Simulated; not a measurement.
The numbers below are computed, except where a source is named.
Np2+, configuration [Rn] 5f4 6d1 (not the ground configuration). Code: a radial shooting solver on a logarithmic mesh with Libxc functionals. Model: scalar-relativistic Kohn-Sham, PBEsol, spin-polarised, spherical densities, finite nucleus; open shells are filled with parallel spins first (spin-orbit coupling, left out, can overturn this in heavy ions); Fermi nuclear charge, rms radius 5.7436 fm.

Unscreened Slater integrals over Kohn-Sham orbitals (hartree). They are taken over the spin-up orbitals.

F0(6d,6d): 0.34006
F2(6d,6d): 0.18174
F4(6d,6d): 0.12141
F0(6d,5f): 0.41345
F2(6d,5f): 0.14481
F4(6d,5f): 0.079423
G1(6d,5f): 0.092571
G3(6d,5f): 0.067969
G5(6d,5f): 0.050820
F0(6d,6p): 0.39617
F2(6d,6p): 0.18730
G1(6d,6p): 0.20118
G3(6d,6p): 0.12652
F0(6d,6s): 0.41304
G2(6d,6s): 0.096761
F0(5f,5f): 0.66706
F2(5f,5f): 0.32747
F4(5f,5f): 0.21186
F6(5f,5f): 0.15477
F0(5f,6p): 0.56184
F2(5f,6p): 0.25845
G2(5f,6p): 0.18415
G4(5f,6p): 0.13381
F0(5f,6s): 0.63993
G3(5f,6s): 0.21209
F0(6p,6p): 0.51048
F2(6p,6p): 0.27937
F0(6p,6s): 0.55717
G1(6p,6s): 0.34692
F0(6s,6s): 0.62650

Derived for the open shells (J is the average intra-shell exchange parameter used in DFT+U). 5f: F4/F2 = 0.647, F6/F2 = 0.473, J = (286 F2 + 195 F4 + 250 F6)/6435 = 0.02699 hartree. 6d: Racah B = F2/49 - 5 F4/441 = 0.002332 hartree, C = 35 F4/441 = 0.009636 hartree, C/B = 4.13, F4/F2 = 0.668, J = (F2 + F4)/14 = 0.02165 hartree.

The calculation behind this took 0.25 s of wall time on one thread (processor not recorded).
